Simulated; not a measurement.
Reaction (ligand exchange at the In–N bond): `C[N](C)[InH][OH]` + `N[SiH3]` → `[OH][InH][NH][SiH3]` + `CNC`

Computed with an electronic-structure code on PBE0-D4/def2-TZVP structures; ΔE is electronic, products minus reactants. CBS: MP2 limit from def2 TZ/QZ plus the TZ coupled-cluster correction, frozen cores. This one scheme is used for every species. Functionals use def2-TZVPP. def2 core potentials past Kr. For In outer-core shells are correlated without core-valence functions, which leaves a few kJ/mol of doubt a bond. Each species was taken in one conformer, which may not be the lowest.

CCSD(T)/CBS gives -17.1 kJ/mol.

**Question.** Another level gave -18.9 kJ/mol. Which?
A. LDA (SPW92)/def2-TZVPP
B. revPBE-D4/def2-TZVPP
C. SCS-MP2/def2-TZVPP
D. HF/def2-TZVPP

**Answer.** C. SCS-MP2/def2-TZVPP -18.9, revPBE-D4 -14.7, LDA (SPW92) -8.5, HF/def2-TZVPP -32.1 kJ/mol.

Largest T1 diagnostic among the species: 0.016.

The D4 term adds +3.3 kJ/mol with B3LYP and +1.8 kJ/mol with PBE0; it sums over pairs of atoms, weighted by their polarisabilities, and B3LYP, whose exchange is more repulsive, gets the larger term. From PBE to PBE0 (25 % exact exchange), in def2-TZVPP and without D4, ΔE moves by −3.6 kJ/mol.

B3LYP here is the variant with VWN-RPA as its local correlation; programs differ in this.

CCSD(T)/CBS has its own doubt, a few kJ/mol and more with outer-core shells, so smaller differences from it don't rank the levels.

Wall-clock times of runs on species here: PBE0-D4/def2-TZVP vibrational analysis (4 runs), 15 s to 2.3 min each. They ran on 2 to 4 threads of various AMD EPYC, Arm Neoverse and Intel Xeon processors (where recorded), plus one NVIDIA H100 GPU for one of the runs. Some shared hosts and GPUs; development build.
